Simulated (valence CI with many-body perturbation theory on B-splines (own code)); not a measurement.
At⁸⁰⁺: what each term of the Hamiltonian does

Calculated by configuration interaction combined with many-body perturbation theory (CI+MBPT): three valence electrons over a frozen Dirac-Fock core [He], a basis of 11 s, 11 p, 9 d, 7 f, 5 g, 2 h, 1 i functions for each j, with the one-electron correlation potential Σ1, the two-electron term Σ2, the three-electron term Σ3, Breit, model QED; selected CI, second order for the rest (own B-spline code, finite nucleus).

The last digits are not significant, and no measured levels were compared; by estimate large intervals hold to a few tenths of a per cent, small ones and those within an open d or f shell to about a per cent.

Each rung adds one term. CI alone is the Dirac-Coulomb CI over the frozen core; QED comes last and gives the full result, which names the levels. Energies are above (2s^2 2p1/2) J=1/2 on the same rung, in eV.

Levels are named by their leading jj configuration (3d3/2^4 stands for four electrons in 3d with j = 3/2), which in mixed levels can hold well under half, so a name can repeat and another be missing. Letters in brackets count levels of one name in rising energy.

```csv
Level,CI alone,+ Σ1,+ Σ2,+ Σ3,+ Breit,Full
(2s 2p1/2^2) J=1/2,347,346,346,346,379,349
(2s^2 2p3/2) J=3/2,2822,2823,2822,2822,2787,2789
(2s 2p1/2 2p3/2) J=3/2 [a],3071,3070,3070,3070,3065,3037
(2s 2p1/2 2p3/2) J=5/2,3131,3131,3131,3131,3108,3080
(2s 2p1/2 2p3/2) J=1/2,3204,3204,3204,3204,3199,3171
(2s 2p1/2 2p3/2) J=3/2 [b],3214,3214,3214,3214,3200,3172
(2p1/2^2 2p3/2) J=3/2,3567,3566,3566,3566,3588,3530
(2s 2p3/2^2) J=5/2,5920,5920,5920,5920,5869,5844
(2s 2p3/2^2) J=1/2,6036,6036,6036,6036,6002,5977
(2s 2p3/2^2) J=3/2,6047,6047,6047,6047,6003,5977
(2p1/2 2p3/2^2) J=3/2,6329,6328,6328,6328,6314,6258
(2p1/2 2p3/2^2) J=5/2,6366,6366,6366,6366,6336,6280
(2p1/2 2p3/2^2) J=1/2,6417,6417,6417,6417,6408,6352
(2p3/2^3) J=3/2,9202,9202,9202,9202,9152,9099
(2s^2 3s) J=1/2,14850,14850,14850,14850,14803,14810
(2s^2 3p1/2) J=1/2,14963,14964,14964,14964,14925,14922
(2s 2p1/2 3s) J=1/2 [a],15086,15086,15086,15086,15067,15044
(2s 2p1/2 3s) J=3/2,15127,15127,15127,15127,15099,15076
(2s 2p1/2 3s) J=1/2 [b],15162,15163,15162,15162,15139,15116
(2s 2p1/2 3p1/2) J=1/2 [a],15182,15182,15182,15182,15171,15139
(2s 2p1/2 3p1/2) J=3/2,15224,15224,15224,15224,15203,15171
(2s 2p1/2 3p1/2) J=1/2 [b],15276,15276,15276,15276,15263,15231
(2p1/2^2 3s) J=1/2,15498,15497,15497,15497,15510,15457
(2p1/2^2 3p1/2) J=1/2,15586,15586,15585,15585,15606,15544
(2s^2 3p3/2) J=3/2,15796,15796,15796,15796,15747,15745
(2s^2 3d3/2) J=3/2,15869,15870,15870,15869,15817,15813
(2s 2p1/2 3p3/2) J=3/2 [a],16030,16030,16030,16030,16010,15978
(2s 2p1/2 3p3/2) J=5/2,16067,16067,16067,16067,16022,16007
(2s 2p1/2 3p3/2) J=3/2 [b],16079,16079,16079,16079,16051,16020
(2s 2p1/2 3p3/2) J=1/2,16082,16082,16082,16082,16055,16023
(2s^2 3d5/2) J=5/2,16090,16090,16090,16090,16051,16032
```

(1) How does the ionisation energy move along the ladder, and which term matters most?

Answers

(1) CI alone 26135, + Σ1 26136, + Σ2 26135, + Σ3 26135, + Breit 26081, + QED 26077 eV. The largest step is Breit, -55 eV. NIST lists 26090 ± 150 eV (theoretical).

The calculation behind this took 84 s of wall time on one thread of AMD EPYC 9R45 (Zen 5). The host was shared, so the time is rough.
